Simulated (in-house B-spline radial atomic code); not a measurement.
Ionisation energies along the 31-electron series, configuration 1s2 2s2 2p6 3s2 3p6 3d10 4s2 4p1/2(1), as differences of self-consistent energies. Dirac energy differences include first-order Breit, QED and recoil terms. NIST's values go from ground level to ground level; the uncertainty of those that are theory runs from under 0.1 % in few-electron ions to several per cent in heavy many-electron ones. Computed with a B-spline radial code for spherical atoms: Dirac-Hartree-Fock, jj configuration that fills j = l - 1/2 first, finite nuclei.

For ions that NIST doesn't list, the configuration is carried over from the isoelectronic series.

```tsv
ion	configuration after	ionisation energy (eV)	IE/(q+1)² (eV)	-ε less Coulomb ΔSCF (eV)	Breit and QED recoil part (eV)	tabulated value (eV)	tabulated kind	computed minus tabulated (eV)
Hs77+	[Ar] 3d10 4s2	6950.8	1.1425	0.57662	-16.925	6950	tabulated theory	1
Mt78+	[Ar] 3d10 4s2	?	?	?	?	?	tabulated theory	?
Ds79+	[Ar] 3d10 4s2	?	?	?	?	?	tabulated theory	?
Rg80+	[Ar] 3d10 4s2	7555.2	1.1515	0.61035	-19.448	-	-	-
Cn81+	[Ar] 3d10 4s2	7765.7	1.1549	0.6226	-20.362	-	-	-
Fl83+	[Ar] 3d10 4s2	8201.2	1.1623	0.64882	-22.306	-	-	-
Mc84+	[Ar] 3d10 4s2	8426.6	1.1663	0.66288	-23.338	-	-	-
Lv85+	[Ar] 3d10 4s2	8657.3	1.1705	0.67762	-24.41	-	-	-
Ts86+	[Ar] 3d10 4s2	?	?	?	?	-	-	-
Og87+	[Ar] 3d10 4s2	9135.6	1.1797	0.70938	-26.681	-	-	-
```

Q: Fill in the row of Mt78+.

A: ionisation energy (eV): 7147.8; IE/(q+1)² (eV): 1.1453; -ε less Coulomb ΔSCF (eV): 0.58739; Breit and QED recoil part (eV): -17.73; tabulated value (eV): 7150; computed minus tabulated (eV): -2.

Q: Fill in the row of Ds79+.

A: ionisation energy (eV): 7349.3; IE/(q+1)² (eV): 1.1483; -ε less Coulomb ΔSCF (eV): 0.59862; Breit and QED recoil part (eV): -18.571; tabulated value (eV): 7350; computed minus tabulated (eV): -1.

Q: Fill in the row of Ts86+.

A: ionisation energy (eV): 8893.6; IE/(q+1)² (eV): 1.175; -ε less Coulomb ΔSCF (eV): 0.6931; Breit and QED recoil part (eV): -25.524.

Run times: 20 timed runs behind this took 0.28 to 0.89 s of wall time each (median 0.46 s), on one thread (processor not recorded).
